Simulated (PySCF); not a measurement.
Cost against size for one kind of job: PySCF 2.14.0, PBE0-D3(BJ)/def2-SVP geometry optimisation, gas phase; work: geometry optimisation from a GFN2-xTB start shaken at random. Hardware: one thread, Arm Neoverse V1 (aarch64), on a shared host. Other jobs ran on the host; a repeat could differ by tens of per cent or more. Peak memory is the resident size of the whole Python process, interpreter and libraries included.

```json
{"species (SMILES)": "C=CC(N)=O", "atoms": "10", "electrons": "38", "basis functions": "95", "SCF cycles": "82", "gradient evaluations": "11", "wall time": "27 s", "peak memory": "0.39 GiB"}
{"species (SMILES)": "CCN=C=O", "atoms": "10", "electrons": "38", "basis functions": "95", "SCF cycles": "58", "gradient evaluations": "8", "wall time": "20 s", "peak memory": "0.39 GiB"}
{"species (SMILES)": "CC(C)C(=O)Cl", "atoms": "13", "electrons": "56", "basis functions": "123", "SCF cycles": "69", "gradient evaluations": "10", "wall time": "?", "peak memory": "?"}
{"species (SMILES)": "CO/C(C)=C\\Cl", "atoms": "13", "electrons": "56", "basis functions": "123", "SCF cycles": "71", "gradient evaluations": "11", "wall time": "57 s", "peak memory": "0.52 GiB"}
{"species (SMILES)": "[Cl][Sb-]([Cl])([Cl])([Cl])([Cl])[Cl]", "atoms": "7", "electrons": "154", "basis functions": "134", "SCF cycles": "46", "gradient evaluations": "7", "wall time": "?", "peak memory": "?"}
{"species (SMILES)": "CC#[N+][AlH2-][c]1ccccc1", "atoms": "20", "electrons": "78", "basis functions": "194", "SCF cycles": "217", "gradient evaluations": "29", "wall time": "10 min", "peak memory": "0.86 GiB"}
```

Question: Estimate the withheld figures.

Answer: `CC(C)C(=O)Cl`: 54 s, 0.52 GiB; `[Cl][Sb-]([Cl])([Cl])([Cl])([Cl])[Cl]`: 85 s, 0.59 GiB.

Question: With all rows, how does the wall time grow with the number of basis functions N?

Answer: A straight line through log(time) against log(N) has slope 4.5 between N = 95 and 194, and the rows scatter about it by a factor of about 1.2 (standard error of the fit). This is a fit to these rows, whose iteration counts differ, not the method's formal scaling.

Question: Which species took longest, and how many times the shortest run?

Answer: `CC#[N+][AlH2-][c]1ccccc1`, at 10 min: about 30 times the shortest (20 s).
